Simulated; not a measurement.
Two isomers of C2H6AlNOSi: A = `OC1=[C]([AlH2])[SiH2]N1`, B = `C=N[SiH]1[CH2][Al]1[OH]`.

Program: an electronic-structure code. Geometries: PBE0-D4/def2-TZVP. ΔE: electronic, gas phase. CCSD(T)/CBS adds triple-zeta CCSD(T) − MP2 to the extrapolated MP2 energy (def2 sets, frozen cores). Functionals use def2-TZVPP. B3LYP here is the variant with VWN-RPA as its local correlation; programs differ in this. One conformer a species, not always the lowest.

(1) Which is lower in electronic energy at CCSD(T)/CBS, and by how much? (Estimate.)

(2) Give E(B) − E(A) in kcal/mol with B3LYP-D4, CCSD(T)/def2-TZVPP, CCSD/def2-TZVPP, r2SCAN-D4, B2PLYP, B3LYP, PBE0-D4. (An estimate is asked.)

Largest T1 diagnostic: 0.015.

Answers

(1) The calculation gave: B, by 15.0 kcal/mol.

(2) The calculation gave: B3LYP-D4 -14.0, CCSD(T)/def2-TZVPP -15.1, CCSD/def2-TZVPP -14.7, r2SCAN-D4 -12.9, B2PLYP -14.9, B3LYP -15.3, PBE0-D4 -11.2. None reverses the order clearly.

From PBE to PBE0 (25 % exact exchange), in def2-TZVPP and without D4, E(B) − E(A) moves by +2.9 kcal/mol. In def2-TZVPP, CCSD(T) changes the Hartree–Fock value by −6.8 kcal/mol (the triples alone add −0.4 kcal/mol) and MP2 changes it by −5.3 kcal/mol.

Wall times of runs on species here (12 atoms): PBE0-D4/def2-TZVPP single point (2 runs), 4.3 to 4.6 s each; CCSD(T)/def2-TZVPP single point (2 runs), 4.7 to 5.4 min each. They ran on 4 threads of Arm Neoverse V1. The hosts were shared, so the times are rough. The program was a development build.
